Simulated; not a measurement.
Worked example: C3H10AlN + C2H7InO → C3H9AlO + C2H8InN

Gas-phase species: C3H10AlN `C[CH](C)[AlH][NH2]`, singlet; C2H7InO `C[CH2][InH][OH]`, singlet; C3H9AlO `C[CH](C)[AlH][OH]`, singlet; C2H8InN `C[CH2][InH][NH2]`, singlet. The partners trade NH2 for OH: Al–NH2 and In–OH bonds give way to Al–OH and In–NH2.

Shapes, held fixed at every level: PBE0-D4/def2-TZVP. Flexible molecules stand in one conformer, not always the lowest. Programs: an electronic-structure code. The zero-point and thermal change to 298 K, harmonic and unscaled (PBE0-D4/def2-TZVP), is -0.6 kJ/mol.

At CCSD(T)/def2-TZVPP; 1 Eh = 2625.50 kJ/mol:

| species | energy (Eh) |
| --- | --- |
| C3H10AlN | -416.821588 |
| C2H7InO | -344.896165 |
| C3H9AlO | -436.699547 |
| C2H8InN | -325.027831 |

Question: Work out ΔH(298 K) of the reaction at this level.

Answer: 
1. Products less reactants: (-436.699547) + (-325.027831) − [(-416.821588) + (-344.896165)] = -0.009625 Eh = -25.3 kJ/mol.
2. With the thermal change: -25.3 + (-0.6) = -25.9 kJ/mol.

Other levels give -27.8 (MP2/def2-TZVPP) to -22.7 kJ/mol (PBE0-D4/def2-TZVPP). No measured value is set beside it here. For atoms past krypton def2 sets carry core potentials with scalar relativity. Outer-core shells of In are correlated, in sets that cover them unevenly.

Timing: 20 timed runs behind this (inputs of 11 to 15 atoms) needed 1.6 s to 3.3 min of wall time each (median 10 s), on 2 to 4 threads of various AMD EPYC and Intel Xeon processors, plus one NVIDIA H100 GPU for 4 of the runs. The hosts and some GPUs were shared with other jobs. The program was a development build.
